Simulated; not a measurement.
Valence configurations of Ra (all share [Rn]). All-electron calculation, non-relativistic Kohn-Sham, TPSS, spin-unpolarised, spherical densities, point nucleus; meta-GGA in the generalised Kohn-Sham scheme; relativity is left out, which matters for an element this heavy. Program: a radial shooting solver on a logarithmic mesh with Libxc functionals. Energies are relative to 7s2; eigenvalues in eV.

| valence | E (eV) | e(5f) | e(6d) | e(7p) | e(7s) |
|---|---|---|---|---|---|
| 7s2 | 0.000 | - | - | - | -2.980 |
| 6d1 7s1 | 0.533 | - | -1.665 | - | -2.308 |
| 6d2 | 1.266 | - | -0.920 | - | - |
| 6d1 7s0.5 7p0.5 | 1.237 | - | -2.000 | -1.121 | -2.525 |
| 7s1.5 7p0.5 | 0.824 | - | - | -1.536 | -3.183 |
| 5f0.5 7s0.5 7p1 | 2.769 | -0.177 | - | -1.537 | -2.944 |

NIST lists [Rn] 7s2 as the ground configuration; this level of theory agrees among the configurations tried. The energies are those of spherical spin-averaged densities, not of single terms. No valid solution was reached for [Rn] 5f1 7s1; [Rn] 5f1 6d1; [Rn] 5f0.5 6d1 7p0.5; [Rn] 5f0.5 7s1.5. Relativity is left out, which favours d and f over s occupation in heavy atoms.

Cost: 10 timed runs behind this (4 unconverged or failed) lasted 0.17 to 3.2 s of wall time each (median 0.28 s), on one thread (processor not recorded).
